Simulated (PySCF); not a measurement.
Compounds:
1. SMILES C[C@]1(Cl)C=CC1, C$_{5}$H$_{7}$Cl
2. `InChI=1S/C3H7FSi/c4-2-1-3(2)5/h2-3H,1H2,5H3/t2-,3-/m1/s1`
3. `FC1C[SiH2]C1`, C$_{3}$H$_{7}$FSi
4. `InChI=1S/C4H5Cl2FSi/c1-8-3-2-4(5,6)7/h8H2,1H3`
5. `O(/C=C/C(=O)CC[SiH3])[SiH3]`, C$_{5}$H$_{12}$O$_{2}$Si$_{2}$
6. `InChI=1S/C4H5Cl2FSi/c1-2-3-4(5,6)8-7/h8H2,1H3`

- GIAO PBE0/pcSseg-1 shieldings
- geometry: GFN2-xTB
- run in PySCF
- isolated molecule, one averaged value for each set of equivalent atoms, one computed conformer, non-relativistic

Referencing at the same level of theory: ¹H (σref 31.72) and ¹³C (σref 186.93) against TMS. Shifts are as computed. Against solution values, carbons near 30 ppm lie about +3 ppm off and those near 130 ppm about +5 ppm; carbons on Cl a further +6 ppm. Of 1309 compounds with measured shifts, 239 miss one by over three times the rms of a fit or turn the order of signals round; such compounds aren't used in these exercises. Carbons bonded to Cl come out too deshielded.

Problem. Which show a ¹³C signal between 60 and 100 ppm?

Solution. 1 (71.6: allylic fully substituted sp3 carbon bonded to Cl); 2 (75.2: three-membered-ring carbon); 3 (90.2: sp3 CH bonded to F); 6 (82.0, 75.0: alkyne carbon, propargylic fully substituted sp3 carbon bonded to 2 Cl and Si).

Problem. Which show a ¹³C signal above 185 ppm?

Solution. 5 (207.3: ketone carbonyl carbon).

Problem. Which show a ¹³C signal between 100 and 160 ppm?

Solution. 1 (153.7, 144.7: alkene CH); 4 (119.7, 104.8, 104.6: propargylic fully substituted sp3 carbon bonded to 2 Cl and F, alkyne carbon); 5 (116.5: β carbon of an enol-ether or enamine type C=C); 6 (104.8: alkyne carbon).

Problem. Which give exactly 2 ¹³C signals?

Solution. 3 (δ 90.2, 22.4).

Timing: 6 timed runs behind this (PBE0/pcSseg-1 NMR shielding; inputs of 12 to 21 atoms) needed 14 to 48 s of wall time each (median 26 s), on one thread of Arm Neoverse N1 or Arm Neoverse V2 (where recorded). Some hosts were shared, so the times are rough.
